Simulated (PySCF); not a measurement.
**C2H12GaNOSi2**

The system: C2H12GaNOSi2, a molecule; neutral, singlet. The structure, one conformer, was relaxed in the gas phase by PBE0-D3(BJ)/def2-SVP. No frequency run checks that it is a minimum.

SMILES: [CH3][Ga]([CH3])[O]N([SiH3])[SiH3]

```
atom   x (Å)   y (Å)   z (Å)
 Si1   1.603   1.437   1.433
  N2   0.769   1.110  -0.063
 Si3   0.360   2.114  -1.429
  O4   0.927  -0.253  -0.449
 Ga5  -0.513  -1.336  -0.092
  C6  -2.028  -0.437   0.754
  C7  -0.133  -3.160  -0.679
  H8   1.377   2.877   1.758
  H9   3.070   1.153   1.368
 H10   1.020   0.567   2.505
 H11  -0.920   1.611  -2.021
 H12   1.392   2.099  -2.512
 H13   0.183   3.503  -0.913
 H14  -2.833  -1.133   1.027
 H15  -2.431   0.322   0.065
 H16  -1.684   0.092   1.655
 H17  -0.878  -3.499  -1.415
 H18  -0.169  -3.858   0.172
 H19   0.866  -3.211  -1.135
```

Shieldings: GIAO PBE0/pcSseg-1. Shifts are against computed references at the same level: C TMS (σ 184.4 ppm), H TMS (σ 31.27 ppm), Si TMS (σ 352.0 ppm). Core levels by delta-SCF with SCAN, pcX-2 on the ionised atom and pcseg-1 elsewhere, spin-free X2C (2p3/2 is the spin-free 2p value less a third of a first-order spin-orbit splitting); from the vacuum level, for chosen atoms.

**Question.** Give the shieldings and core levels atom by atom.

**Answer.** 
```json
{"atoms": "Si1", "bonded to": "1 N + 3 H", "σ (ppm)": "401.0", "δ (ppm)": "-49.0", "core level (eV)": "2p3/2 106.80"}
{"atoms": "N2", "bonded to": "1 O + 2 Si", "σ (ppm)": "152.6", "δ (ppm)": "-", "core level (eV)": "1s 404.61"}
{"atoms": "Si3", "bonded to": "1 N + 3 H", "σ (ppm)": "400.6", "δ (ppm)": "-48.6", "core level (eV)": "2p3/2 106.79"}
{"atoms": "O4", "bonded to": "1 Ga + 1 N", "σ (ppm)": "123.0", "δ (ppm)": "-", "core level (eV)": "1s 537.20"}
{"atoms": "Ga5", "bonded to": "2 C + 1 O", "σ (ppm)": "1165.0", "δ (ppm)": "-", "core level (eV)": "-"}
{"atoms": "C6", "bonded to": "1 Ga + 3 H", "σ (ppm)": "190.6", "δ (ppm)": "-6.2", "core level (eV)": "1s 289.98"}
{"atoms": "C7", "bonded to": "1 Ga + 3 H", "σ (ppm)": "190.3", "δ (ppm)": "-5.9", "core level (eV)": "-"}
{"atoms": "H8 H9 H10", "bonded to": "1 Si", "σ (ppm)": "26.55", "δ (ppm)": "4.72", "core level (eV)": "-"}
{"atoms": "H11 H12 H13", "bonded to": "1 Si", "σ (ppm)": "26.55", "δ (ppm)": "4.72", "core level (eV)": "-"}
{"atoms": "H14 H15 H16", "bonded to": "1 C", "σ (ppm)": "30.98", "δ (ppm)": "0.28", "core level (eV)": "-"}
{"atoms": "H17 H18 H19", "bonded to": "1 C", "σ (ppm)": "31.12", "δ (ppm)": "0.15", "core level (eV)": "-"}
```

Values are those of this one static structure, with the three H of a rotating XH3 group averaged; atoms that internal rotation interchanges would show their mean in an NMR spectrum.

**Question.** By CAM-B3LYP/def2-SVPD (TDDFT singlets, Tamm-Dancoff triplets, ionisation by delta-SCF), where does absorption start, and what does vertical ionisation take?

**Answer.** The first singlet with intensity lies at 5.35 eV (f 0.006); what lies below it is dark. The lowest singlet lies at 4.98 eV (f 0.000), the strongest of the first 6 at 6.61 eV (f 0.066), the lowest triplet at 4.88 eV; vertical ionisation takes 8.23 eV.

Shieldings and excitations lack spin-orbit coupling, which matters at and next to atoms heavier than Zn.

Cost: 3 timed runs behind this (inputs of 19 atoms) took 44 s to 2.4 min of wall time each, on one thread of Arm Neoverse V1. Among them: PBE0/pcSseg-1 NMR shielding, 44 s; TDDFT CAM-B3LYP/def2-SVPD, 2.4 min. This isn't a like-for-like benchmark. The hosts were shared, so the times are rough.
